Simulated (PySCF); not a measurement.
## Ionisation energy of Fm⁵⁷⁺ by level of theory

Fm⁵⁷⁺ [Kr] 4d7 (4F) → Fm⁵⁸⁺ [Kr] 4d6 (5D), as a difference of total energies. Computed with PySCF 2.14 in an uncontracted even-tempered set (18 s from 8.3 bohr⁻², ratio 2.5; 14 p from 11 bohr⁻², ratio 2.5; 8 d from 11 bohr⁻², ratio 2.5; 4 f from 50 bohr⁻², ratio 2.7; 3 g from 75 bohr⁻², ratio 2.7), with scalar relativity by spin-free X2C-1e. The calculations carry no spin-orbit coupling.

| method | ionisation energy (eV) |
| --- | --- |
| UHF | 3677.4 |
| MN15 | 3678.1 |
| PW91 | 3680.1 |

Spin-orbit coupling is strong in these open shells (close to jj coupling). The scalar numbers leave it out and a first-order estimate fails, so it can dominate the gap to the real levels.

Breit and QED terms and the two-electron picture change are absent.

For comparison: 3647 ± 6 eV (theoretical estimate listed by NIST; NIST Atomic Spectra Database, ionization energies).
